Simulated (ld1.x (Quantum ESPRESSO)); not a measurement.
Building the ultrasoft potential for iridium (Ir) (PBEsol, scalar-relativistic).

* Element: Ir
* Generator: ld1.x (Quantum ESPRESSO) 7.5
* Type: ultrasoft
* Functional: PBEsol
* Relativity: scalar-relativistic
* Frozen core: [Xe] 4f14
* Valence charge: 9
* Reference configuration: 5d7 6s0 6p0 (charge +2)
* Partial waves: 6s (bound, empty): rcut 1.60, rcutus 2.20 bohr; 6s channel at 2.8 Ry: rcut 1.60, rcutus 2.20 bohr; 6p (bound, empty): rcut 2.55, rcutus 2.90 bohr; 6p channel at -0.1 Ry: rcut 2.55, rcutus 2.90 bohr; 5d (bound): rcut 1.05, rcutus 1.40 bohr; 5d channel at -0.35 Ry: rcut 1.05, rcutus 1.40 bohr
* Local potential: all-electron potential smoothed inside 1.10 bohr (lloc = -2)
* Core correction: a·sin(br)/r model core inside 1.00 bohr
* Augmentation charge: PSQ, radius 1.20 bohr

All-electron outer shells of the reference configuration (PBEsol, scalar-relativistic, ld1.x):

| shell | level (eV) | outermost node (bohr) | outermost maximum (bohr) |
| --- | --- | --- | --- |
| 5p | -72.45 | 0.54 | 1.01 |
| 5d | -24.44 | 0.59 | 1.29 |
| 6s | -21.48 | 1.16 | 2.24 |
| 6p | -13.95 | 1.37 | 2.84 |

Results:

```
Cutoffs needed                            : 50 Ry and 90 Ry (the cutoffs (Ry, on a coarse ladder) from which the occupation-weighted sum of valence levels, in a spherical-Bessel basis at the reference potential, stays within 10 and 1 mRy of its value at 400 Ry)
Ghost test                                : ghost states, extra bound levels that the all-electron valence spectrum of the same l lacks: s at -158.5 eV, p at -102.7 eV; a true bound ghost makes a file unfit for plane-wave use (spherical-Bessel basis up to 400 Ry, 20 bohr box)
Configuration tests                       : test run stopped at test 1 of 7 (negative rho)
Lowest eigenvalue of the overlap operator : 0.29 (p channel)
Density cutoff estimated by the generator : 282 Ry
```

Generation and tests took about 3.1 s on one core of a shared server CPU.
